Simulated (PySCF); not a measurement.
Bonds: Mo1-O2, Mo1-O3, Mo1-C4, Mo1-C11, C4-Si5, C11-Si12. C4 carries H6, H7; Si5 carries H8, H9, H10; C11 carries H13, H14; Si12 carries H15, H16, H17.

No solvent, scalar relativity only through the core potential, single conformer, averaged over atoms made equivalent by symmetry, fast rotation or ring inversion. Geometry: PBE0-D3(BJ)/def2-SVP; σ from GIAO-KT2/pcSseg-1 (def2-TZVP on Mo); PySCF 2.14.

Scale: 13C (σref 183.22) and 1H (σref 31.18) and 29Si (σref 361.05) vs TMS; 17O (σref 330.66) against H2O (reference shieldings calculated alike).

| atoms | nucleus | count | δ (ppm) |
| --- | --- | --- | --- |
| Si5/Si12 | 29Si | 2 | ? |
| O2/O3 | 17O | 2 | ? |
| C4/C11 | 13C | 2 | 40.3 |
| H6/H7/H13/H14 | 1H | 4 | 1.90 |
| H8/H9/H10/H15/H16/H17 | 1H | 6 | 4.24 |

Problem. Estimate the values marked ?.

Solution. 
- O2/O3: 953.7 ppm, oxygen bonded to Mo
- Si5/Si12: -60.9 ppm, silicon bonded to C, 3 H

Mo is described by an effective core potential, so it has no shielding of its own here; spin–orbit effects on the atoms bonded to it, which can be large, are absent, and the values of these neighbours are rough. Shifts are as computed, not scaled to solution data. Of 1211 compounds with measured shifts, 218 miss one by over three times the rms of a fit or turn the order of signals round; such compounds aren't used in these exercises. Unscaled 17O shifts of doubly bonded oxygen tend to come out too high, by tens of ppm or more. Experimental scales use liquid or dissolved standards, which lie at an offset from isolated H2O (liquid H2O: subtract about 36 ppm).

Time and hardware: the KT2/pcSseg-1 Mo:def2-TZVP NMR shielding run behind this (17 atoms in its input) needed 2.7 min of wall time on one thread of Intel Xeon at 2.5 GHz, with a peak memory of 1.3 GiB. The host was shared with other jobs.
